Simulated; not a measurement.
Reactions of C2H5AlN2 (`C#[C][Al]([NH2])[NH2]`).

Computed with an electronic-structure code on PBE0-D4/def2-TZVP structures; ΔE is electronic, products minus reactants. CCSD(T)/CBS adds triple-zeta CCSD(T) − MP2 to the extrapolated MP2 energy (def2 sets, frozen cores). This one scheme is used for every species. For Se outer-core shells are correlated without core-valence functions, which leaves a few kJ/mol of doubt a bond. Scalar relativity is left out up to krypton. Each species was taken in one conformer, which may not be the lowest.

Problem. Order these by ΔE at CCSD(T)/CBS, lowest first. (Best estimate.)
A. `C#[C][Al]([NH2])[NH2]` + H₂ → `C#[C][AlH][NH2]` + NH₃
B. `C#[C][Al]([NH2])[NH2]` + H₂S → `[NH2][Al]([NH2])[SH]` + `C#C`
C. `C#[C][Al]([NH2])[NH2]` + `[AlH2][SH]` → `[NH2][Al]([NH2])[SH]` + `C#[C][AlH2]`
D. `C#[C][Al]([NH2])[NH2]` + `C[SiH](F)Cl` → `C#CC[SiH](F)Cl` + `[NH2][AlH][NH2]`
E. `C#[C][Al]([NH2])[NH2]` + H₂Se → `C#C[SeH]` + `[NH2][AlH][NH2]`
F. `C#[C][Al]([NH2])[NH2]` + HCl → `[NH2][Al]([NH2])[Cl]` + `C#C`
G. `C#[C][Al]([NH2])[NH2]` + H–F → `[NH2][Al]([NH2])[F]` + `C#C`
H. `C#[C][Al]([NH2])[NH2]` + CH₃OH → `C[O][Al]([NH2])[NH2]` + `C#C`

Solution. G (-1.22 eV), F (-1.05 eV), H (-0.61 eV), B (-0.45 eV), C (+0.15 eV), A (+0.71 eV), D (+0.99 eV), E (+1.14 eV).

Largest T1 diagnostic: 0.013, for `C#C`.

Wall times of runs on species here (2 to 12 atoms): PBE0-D4/def2-TZVP relaxation (20 runs), 0.15 to 83 s each; PBE0-D4/def2-TZVP vibrational analysis (19 runs), 0.15 s to 3.5 min each. They ran on 2 to 4 threads of various AMD EPYC, Arm Neoverse and Intel Xeon processors (where recorded). Some hosts were shared, and the program was a development build.
